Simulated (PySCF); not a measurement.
PySCF input (MN15/def2-TZVPD):

```python
from pyscf import gto, scf, dft

mol = gto.M(
    atom='''
    K    -0.00000000   -0.00000000   -1.56987413
    Cl    0.00000000    0.00000000    1.75456520
    ''',
    basis='def2-tzvpd',
    charge=1,
    spin=1,
    symmetry='C2v',
    verbose=4,
)

mf = dft.UKS(mol, xc='mn15').density_fit(auxbasis='def2-universal-jkfit')
mf.grids.level = 4
mf.conv_tol = 1e-9
mf.max_cycle = 100
mf.max_memory = 1500
mf.kernel()
if not mf.converged:
    mf = mf.newton()
    mf.kernel(mf.make_rdm1())
mf.analyze()
```

Output:

```
PySCF version 2.14.0

[INPUT] verbose = 4
[INPUT] num. atoms = 2
[INPUT] num. electrons = 35
[INPUT] charge = 1
[INPUT] spin (= nelec alpha-beta = 2S) = 1
[INPUT] symmetry C2v subgroup None
[INPUT] Mole.unit = angstrom
[INPUT] Symbol           X                Y                Z      unit          X                Y                Z       unit  Magmom
[INPUT]  1 K      0.000000000000   0.000000000000  -1.569874130000 AA    0.000000000000   0.000000000000  -2.966632155740 Bohr   0.0
[INPUT]  2 Cl     0.000000000000   0.000000000000   1.754565200000 AA    0.000000000000   0.000000000000   3.315647695693 Bohr   0.0

nuclear repulsion = 51.4144558406364
point group symmetry = Coov, use subgroup C2v
symmetry origin: [ 0.00000000e+00  0.00000000e+00 -3.67446755e-09]
symmetry axis x: [1. 0. 0.]
symmetry axis y: [0. 1. 0.]
symmetry axis z: [0. 0. 1.]
num. orbitals of irrep A1 = 37
num. orbitals of irrep A2 = 7
num. orbitals of irrep B1 = 19
num. orbitals of irrep B2 = 19
number of shells = 30
number of NR pGTOs = 140
number of NR cGTOs = 82
basis = def2-tzvpd
ecp = {}

******** <class 'pyscf.df.df_jk.DFSymAdaptedUKS'> ********
method = DFSymAdaptedUKS
initial guess = minao
damping factor = 0
level_shift factor = 0
DIIS = <class 'pyscf.scf.diis.CDIIS'>
diis_start_cycle = 1
diis_space = 8
diis_damp = 0
SCF conv_tol = 1e-09
SCF conv_tol_grad = None
SCF max_cycles = 100
direct_scf = False
number electrons alpha = 18  beta = 17
XC library pyscf.dft.libxc version 7.1.2
    S. Lehtola, C. Steigemann, M. J. T. Oliveira, and M. A. L. Marques,  SoftwareX 7, 1–5 (2018)
XC functionals = mn15
    H. S. Yu, X. He, S. L. Li, and D. G. Truhlar,  Chem. Sci. 7, 5032–5051 (2016)
    H. S. Yu, X. He, S. L. Li, and D. G. Truhlar,  Chem. Sci. 7, 5032–5051 (2016)
radial grids:
    Treutler-Ahlrichs [JCP 102, 346 (1995); DOI:10.1063/1.469408] (M4) radial grids

becke partition: Becke, JCP 88, 2547 (1988); DOI:10.1063/1.454033
pruning grids: <function nwchem_prune>
grids dens level: 4
symmetrized grids: C2v
atomic radii adjust function: <function treutler_atomic_radii_adjust>
small_rho_cutoff = 0
Freeze 0 electrons in irreps []
    35 free electrons in irreps A1 A2 B1 B2
Set gradient conv threshold to 3.16228e-05
[...]
beta  HOMO (B1) = -0.541892930219337  LUMO (B2) = -0.357921600437725
  HOMO = -0.541892930219  LUMO = -0.357921600438  gap/eV = 5.00611
Extra cycle  E= -1059.73081523416  delta_E= -5e-12  |g|= 1.02e-06  |ddm|= 3.97e-06
converged SCF energy = -1059.73081523416  <S^2> = 0.75246722  2S+1 = 2.0024657
**** SCF Summaries ****
Total Energy =                       -1059.730815234157035
Nuclear Repulsion Energy =              51.414455840636435
One-electron Energy =                -1555.710870782022994
Two-electron Energy =                  444.565599707229467
Two-electron Coulomb Energy =          505.962320632538876
DFT Exchange-Correlation Energy =      -61.396720925309403
HOMO-LUMO gap [eV] =                     5.006114871300151
Wave-function symmetry = B2
alpha occupancy for each irrep:     A1   A2   B1   B2
                                    10    0    4    4
beta  occupancy for each irrep:     A1   A2   B1   B2
                                    10    0    4    3
**** MO energy ****
alpha MO #1 (A1 #1), energy= -128.647256493031 occ= 1
alpha MO #2 (A1 #2), energy= -100.559296609199 occ= 1
alpha MO #3 (A1 #3), energy= -13.0267683604004 occ= 1
alpha MO #4 (B2 #1), energy= -10.6930998186392 occ= 1
alpha MO #5 (B1 #1), energy= -10.6930681870314 occ= 1
alpha MO #6 (A1 #4), energy= -10.6928846217137 occ= 1
alpha MO #7 (A1 #5), energy= -9.37874260667554 occ= 1
alpha MO #8 (B2 #2), energy= -7.40874617109531 occ= 1
alpha MO #9 (A1 #6), energy= -7.38301697852435 occ= 1
alpha MO #10 (B1 #2), energy= -7.38197794570364 occ= 1
alpha MO #11 (A1 #7), energy= -1.61870071994884 occ= 1
alpha MO #12 (A1 #8), energy= -1.03569588692112 occ= 1
alpha MO #13 (B2 #3), energy= -1.01070038625264 occ= 1
alpha MO #14 (B1 #3), energy= -1.01047842024878 occ= 1
alpha MO #15 (A1 #9), energy= -1.0085230181513 occ= 1
alpha MO #16 (B2 #4), energy= -0.597979869496447 occ= 1
alpha MO #17 (A1 #10), energy= -0.568775795426806 occ= 1
alpha MO #18 (B1 #4), energy= -0.561359342739252 occ= 1
alpha MO #19 (A1 #11), energy= -0.150687495493447 occ= 0
alpha MO #20 (B2 #5), energy= -0.0922643823136369 occ= 0
alpha MO #21 (B1 #5), energy= -0.090126549403287 occ= 0
alpha MO #22 (A1 #12), energy= -0.0887239677376748 occ= 0
alpha MO #23 (A1 #13), energy= -0.0515296236899713 occ= 0
alpha MO #24 (B2 #6), energy= -0.0464737381585714 occ= 0
alpha MO #25 (B1 #6), energy= -0.0422345441071652 occ= 0
alpha MO #26 (A1 #14), energy= -0.0325623876816059 occ= 0
alpha MO #27 (A2 #1), energy= -0.0324693850780308 occ= 0
alpha MO #28 (A1 #15), energy= -0.0320939597766535 occ= 0
alpha MO #29 (B2 #7), energy= -0.0226029648934905 occ= 0
alpha MO #30 (B1 #7), energy= -0.0210260344605349 occ= 0
alpha MO #31 (A1 #16), energy= -0.0164791984257137 occ= 0
alpha MO #32 (B2 #8), energy= 0.00448517809299354 occ= 0
alpha MO #33 (B1 #8), energy= 0.010528077887102 occ= 0
alpha MO #34 (A1 #17), energy= 0.0133479837615091 occ= 0
alpha MO #35 (A1 #18), energy= 0.0481562207830096 occ= 0
alpha MO #36 (A2 #2), energy= 0.0644670148467195 occ= 0
alpha MO #37 (A1 #19), energy= 0.0699173564594613 occ= 0
alpha MO #38 (B2 #9), energy= 0.114506562553158 occ= 0
alpha MO #39 (B1 #9), energy= 0.129644232860622 occ= 0
alpha MO #40 (A1 #20), energy= 0.130295868968914 occ= 0
alpha MO #41 (A2 #3), energy= 0.130323972154057 occ= 0
alpha MO #42 (A1 #21), energy= 0.132669807231824 occ= 0
alpha MO #43 (B2 #10), energy= 0.14365340056986 occ= 0
alpha MO #44 (B1 #10), energy= 0.144908071326805 occ= 0
alpha MO #45 (A1 #22), energy= 0.182038103261618 occ= 0
alpha MO #46 (B2 #11), energy= 0.325386340380392 occ= 0
alpha MO #47 (B1 #11), energy= 0.347115595227534 occ= 0
alpha MO #48 (A1 #23), energy= 0.382399259465128 occ= 0
alpha MO #49 (A1 #24), energy= 0.436211036033274 occ= 0
alpha MO #50 (A2 #4), energy= 0.444355887776564 occ= 0
alpha MO #51 (B2 #12), energy= 0.476466385882686 occ= 0
alpha MO #52 (A1 #25), energy= 0.486374187715203 occ= 0
alpha MO #53 (B1 #12), energy= 0.487663838350722 occ= 0
alpha MO #54 (B2 #13), energy= 0.496835057379062 occ= 0
alpha MO #55 (B1 #13), energy= 0.513611194096386 occ= 0
alpha MO #56 (A1 #26), energy= 0.616044059784322 occ= 0
alpha MO #57 (A1 #27), energy= 0.831437806501499 occ= 0
alpha MO #58 (A1 #28), energy= 0.843322060028425 occ= 0
alpha MO #59 (A1 #29), energy= 0.96415645543696 occ= 0
alpha MO #60 (A2 #5), energy= 0.964157951016453 occ= 0
alpha MO #61 (B2 #14), energy= 0.973728523326214 occ= 0
alpha MO #62 (B1 #14), energy= 0.974265817996701 occ= 0
alpha MO #63 (A1 #30), energy= 1.01818337999026 occ= 0
alpha MO #64 (A1 #31), energy= 1.66934246561443 occ= 0
alpha MO #65 (A2 #6), energy= 1.67572161138894 occ= 0
alpha MO #66 (B2 #15), energy= 1.70255751756286 occ= 0
alpha MO #67 (B1 #15), energy= 1.76412294263776 occ= 0
alpha MO #68 (A1 #32), energy= 1.77262230109528 occ= 0
alpha MO #69 (B2 #16), energy= 1.815511403821 occ= 0
alpha MO #70 (B1 #16), energy= 1.82947494005333 occ= 0
alpha MO #71 (A1 #33), energy= 1.83264430170471 occ= 0
alpha MO #72 (A2 #7), energy= 1.85827314436944 occ= 0
alpha MO #73 (B2 #17), energy= 1.86026707278316 occ= 0
alpha MO #74 (B1 #17), energy= 1.91060016226149 occ= 0
alpha MO #75 (A1 #34), energy= 1.91781152675386 occ= 0
alpha MO #76 (B2 #18), energy= 1.97179518911868 occ= 0
alpha MO #77 (B1 #18), energy= 2.08793886081927 occ= 0
alpha MO #78 (A1 #35), energy= 2.18740366572759 occ= 0
alpha MO #79 (B2 #19), energy= 10.0703463120795 occ= 0
alpha MO #80 (B1 #19), energy= 10.1302818852909 occ= 0
alpha MO #81 (A1 #36), energy= 10.2053354710261 occ= 0
alpha MO #82 (A1 #37), energy= 24.0402680612212 occ= 0
beta  MO #1 (A1 #1), energy= -128.647257958814 occ= 1
beta  MO #2 (A1 #2), energy= -100.554028006588 occ= 1
beta  MO #3 (A1 #3), energy= -13.0267691143953 occ= 1
beta  MO #4 (B2 #1), energy= -10.6930991065967 occ= 1
beta  MO #5 (B1 #1), energy= -10.6930686694539 occ= 1
beta  MO #6 (A1 #4), energy= -10.6928841079097 occ= 1
beta  MO #7 (A1 #5), energy= -9.37336672807194 occ= 1
beta  MO #8 (B2 #2), energy= -7.3990226778657 occ= 1
beta  MO #9 (A1 #6), energy= -7.38068309616097 occ= 1
beta  MO #10 (B1 #2), energy= -7.3796638415262 occ= 1
beta  MO #11 (A1 #7), energy= -1.61871591024048 occ= 1
beta  MO #12 (A1 #8), energy= -1.01105192053573 occ= 1
beta  MO #13 (B2 #3), energy= -1.01069222475692 occ= 1
beta  MO #14 (B1 #3), energy= -1.01048212108005 occ= 1
beta  MO #15 (A1 #9), energy= -0.982387569048221 occ= 1
beta  MO #16 (A1 #10), energy= -0.549411007420083 occ= 1
beta  MO #17 (B1 #4), energy= -0.541892930219337 occ= 1
beta  MO #18 (B2 #4), energy= -0.357921600437725 occ= 0
beta  MO #19 (A1 #11), energy= -0.149708351782333 occ= 0
beta  MO #20 (B2 #5), energy= -0.0900959048701448 occ= 0
[...]
```
